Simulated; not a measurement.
U V, 88 electrons, occupied as [Rn] 5f2 (the NIST ground configuration).

Calculated with a radial shooting solver on a logarithmic mesh with Libxc functionals: Dirac Kohn-Sham, BLYP, spin-unpolarised, spherical densities, finite nucleus; open shells fill j = l - 1/2 first; Fermi nuclear charge, rms radius 5.8571 fm.

Energy parts (hartree):
| part | energy |
|---|---|
| total | -28063.6542 |
| kinetic | 34316.7713 |
| electron-nucleus | -72247.9103 |
| Hartree | 10345.9664 |
| exchange-correlation | -478.4817 |

Orbitals (lengths in bohr, moments of r in powers of bohr; r(90%) holds 90 % of the orbital's charge):
| orbital | occ. | eigenvalue (hartree) | r(90%) | small-component weight |
|---|---|---|---|---|
| 1s1/2 | 2 | -4251.638 | 0.0253 | 1.27e-01 |
| 2s1/2 | 2 | -795.2680 | 0.0895 | 3.00e-02 |
| 2p1/2 | 2 | -767.7690 | 0.0775 | 3.02e-02 |
| 2p3/2 | 4 | -627.1087 | 0.0910 | 2.55e-02 |
| 3s1/2 | 2 | -201.8012 | 0.217 | 1.03e-02 |
| 3p1/2 | 2 | -189.1044 | 0.209 | 1.03e-02 |
| 3p3/2 | 4 | -156.6990 | 0.235 | 8.89e-03 |
| 3d3/2 | 4 | -136.2651 | 0.210 | 8.79e-03 |
| 3d5/2 | 6 | -129.6877 | 0.217 | 8.44e-03 |
| 4s1/2 | 2 | -52.44791 | 0.459 | 3.74e-03 |
| 4p1/2 | 2 | -46.69112 | 0.462 | 3.64e-03 |
| 4p3/2 | 4 | -38.24173 | 0.513 | 3.11e-03 |
| 4d3/2 | 4 | -28.98544 | 0.521 | 2.90e-03 |
| 4d5/2 | 6 | -27.43092 | 0.536 | 2.77e-03 |
| 4f5/2 | 6 | -15.26823 | 0.546 | 2.43e-03 |
| 4f7/2 | 8 | -14.86326 | 0.554 | 2.38e-03 |
| 5s1/2 | 2 | -12.73181 | 0.942 | 1.20e-03 |
| 5p1/2 | 2 | -10.48994 | 0.988 | 1.11e-03 |
| 5p3/2 | 4 | -8.48568 | 1.10 | 9.27e-04 |
| 5d3/2 | 4 | -5.18237 | 1.26 | 7.37e-04 |
| 5d5/2 | 6 | -4.88357 | 1.30 | 6.98e-04 |
| 5f5/2 | 2 | -1.46017 | 2.08 | 3.35e-04 |
| 5f7/2 | 0 | -1.42451 | 2.12 | 3.23e-04 |
| 6s1/2 | 2 | -3.06655 | 2.04 | 3.06e-04 |
| 6p1/2 | 2 | -2.39388 | 2.27 | 2.51e-04 |
| 6p3/2 | 4 | -2.03120 | 2.55 | 2.02e-04 |
| 6d3/2 | 0 | -1.21846 | 3.38 | 1.19e-04 |
| 6d5/2 | 0 | -1.18126 | 3.47 | 1.12e-04 |
| 7s1/2 | 0 | -1.12456 | 4.26 | 7.95e-05 |
| 7p1/2 | 0 | -0.93135 | 4.77 | 6.64e-05 |
| 7p3/2 | 0 | -0.84580 | 5.18 | 5.91e-05 |

The highest occupied level is 5f5/2 at -39.733 eV. The density falls to 0.001 e/bohr^3 at r = 3.45 bohr. The electron density at the nucleus is 6.137e+06 e/bohr^3. Summed over all electrons, <r^2> = 47.45 bohr^2, which gives a Langevin (diamagnetic) susceptibility term of -37.6 x 10^-6 cm^3/mol. For comparison, the ionisation energy in NIST's Atomic Spectra Database is 46 eV (theoretical). In exact Kohn-Sham theory the highest level is minus the ionisation energy, but local and semilocal functionals leave it too shallow, through self-interaction and a potential that decays too fast; potentials with the right tail come closer.

Beside tabulated values, note that spin-unpolarised runs miss the spin-polarisation part of the exchange energy of open shells.

Run time: the run behind this took 0.27 s of wall time on one thread (processor not recorded).
